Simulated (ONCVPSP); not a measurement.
**Pseudopotential generation for californium: ONCV, LDA (Perdew-Zunger), scalar-relativistic.**

ONCVPSP 4.0.1 input, shortened (lines: element, Z, core and valence counts, functional; n l f; lmax; l rc ep ncon nbas qcut; lloc lpopt rc5 dvloc0; l nproj debl; icmod fcfact rcfact), LDA (Perdew-Zunger), scalar-relativistic:

```
  Cf 98.00   14    4        3      upf
    1    0    2.00
    2    0    2.00
    2    1    6.00
    3    0    2.00
    3    1    6.00
    3    2   10.00
    4    0    2.00
    4    1    6.00
    4    2   10.00
    4    3   14.00
    5    0    2.00
    5    1    6.00
    5    2   10.00
    5    3    9.00
    6    0    2.00
    6    1    6.00
    6    2    1.00
    7    0    2.00
    2
    0    2.35    0.00    5    9    6.70
    1    2.10    0.00    4    7    6.60
    2    3.10    0.00    4    9    6.10
    4    3    1.60    0.00
    0    2    1.20
    1    3    1.10
    2    2    1.00
    0    0.00    0.00
```

Results:

- Cutoffs needed: 15 Ha and 17 Ha (the cutoffs (Ha) at which the residual kinetic energy of the hardest occupied pseudo-wave falls to 1 and 0.1 mHa per electron)
- Ghost test: no bound ghost flagged; GHOST(+) flagged for s at 145.0 eV
- Configuration tests: 1 of 4 tests not solved or not reliable

Generation and tests took about 5.1 s on one core of a shared server CPU.
